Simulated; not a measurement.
Species: P2+. Configuration: [Ne] 3s2 3p1. Calculated with a radial shooting solver on a logarithmic mesh with Libxc functionals: non-relativistic Kohn-Sham, LDA (Slater exchange, Perdew-Zunger correlation), spin-polarised, spherical densities, point nucleus; open shells are filled with parallel spins first.

Normalised radial functions P(r) = r R(r), r in bohr:

r           2s up  3s down
0.004781   0.1353   0.0450
0.00539    0.1511   0.0503
0.006078   0.1686   0.0561
0.006853   0.1879   0.0625
0.007788   0.2105   0.0700
0.008781   0.2337   0.0778
0.009901   0.2590   0.0862
0.01116    0.2864   0.0953
0.01259    0.3158   0.1051
0.01419    0.3473   0.1155
0.016      0.3806   0.1266
0.01804    0.4155   0.1381
0.02034    0.4515   0.1501
0.02293    0.4883   0.1623
0.02586    0.5250   0.1744
0.02916    0.5606   0.1862
0.03314    0.5961   0.1978
0.03736    0.6254   0.2074
0.04212    0.6490   0.2150
0.0475     0.6647   0.2198
0.05355    0.6701   0.2212
0.06038    0.6625   0.2181
0.06808    0.6390   0.2095
0.07676    0.5967   0.1944
0.08654    0.5328   0.1720
0.09758    0.4450   0.1414
0.11       0.3317   0.1021
0.124      0.1924   0.0540
0.1399     0.0282  -0.0024
0.159     -0.1710  -0.0702
0.1792    -0.3749  -0.1388
0.2021    -0.5878  -0.2089
0.2278    -0.7997  -0.2765
0.2569    -0.9993  -0.3364
0.2896    -1.1741  -0.3831
0.3266    -1.3119  -0.4105
0.3682    -1.4025  -0.4131
0.4151    -1.4385  -0.3865
0.4681    -1.4171  -0.3278
0.5278    -1.3405  -0.2364
0.595     -1.2162  -0.1148
0.6709    -1.0562   0.0315
0.7625    -0.8631   0.2049
0.8597    -0.6782   0.3719
0.9694    -0.5047   0.5298
1.093     -0.3539   0.6653
1.232     -0.2326   0.7666
1.389     -0.1422   0.8243
1.567     -0.0803   0.8338
1.766     -0.0414   0.7956
1.991     -0.0193   0.7164
2.245     -0.0081   0.6076
2.532     -0.0030   0.4837
2.854     -0.0009   0.3598
3.244     -0.0002   0.2418
3.658     -0.0001   0.1531
4.124     0.0000   0.0886
4.65      0.0000   0.0464
5.243     0.0000   0.0218
5.911     0.0000   0.0090
6.665     0.0000   0.0033

2s up: eigenvalue -195.78 eV, 1 radial node at r = 0.143 bohr, <r> = 0.523 bohr, 90 % of the charge inside 0.823 bohr. 3s down: eigenvalue -33.284 eV, 2 radial nodes at r = 0.139, 0.655 bohr, <r> = 1.75 bohr, 90 % of the charge inside 2.61 bohr.

The calculation behind this needed 0.15 s on one thread (processor not recorded).
